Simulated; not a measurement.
The numbers below are computed, except where a source is named.
All-electron atom: the neptunium ion Np46+ in [Kr] 4d10 4f1.

Code: a radial shooting solver on a logarithmic mesh with Libxc functionals. Model: non-relativistic Kohn-Sham, LDA (Slater exchange, Perdew-Wang correlation), spin-unpolarised, spherical densities, point nucleus; relativity is left out, which matters for an element this heavy.

Energy parts (Ry):
total: -49926.2316
kinetic: 49917.1406
electron-nucleus: -110749.1067
Hartree: 11596.5332
exchange-correlation: -690.7987

Orbitals (lengths in bohr, moments of r in powers of bohr):
| orbital | occ. | eigenvalue (Ry) | <1/r> |
|---|---|---|---|
| 1s | 2 | -7698.935 | 92.40 |
| 2s | 2 | -1464.376 | 21.92 |
| 2p | 6 | -1422.423 | 21.97 |
| 3s | 2 | -481.0526 | 8.727 |
| 3p | 6 | -460.9426 | 8.689 |
| 3d | 10 | -423.4970 | 8.618 |
| 4s | 2 | -215.6959 | 4.283 |
| 4p | 6 | -206.4037 | 4.231 |
| 4d | 10 | -189.5238 | 4.129 |
| 4f | 1 | -167.9933 | 3.961 |
| 5s | 0 | -121.9355 | 2.475 |
| 5p | 0 | -117.4226 | 2.439 |

The highest occupied level is 4f at -2285.7 eV. For comparison, the ionisation energy in NIST's Atomic Spectra Database is 2310 eV (theoretical). In exact Kohn-Sham theory the highest level is minus the ionisation energy; the functional's error, spin-orbit coupling or QED terms that a run lacks, the filling of open shells and the uncertainty of a tabulated value can all part the two. The density falls to 0.001 e/bohr^3 at r = 0.92 bohr.

Beside tabulated values, note that spin-unpolarised runs miss the spin-polarisation part of the exchange energy of open shells.

Cost: the calculation behind this needed 0.07 s of wall time on one thread (processor not recorded).
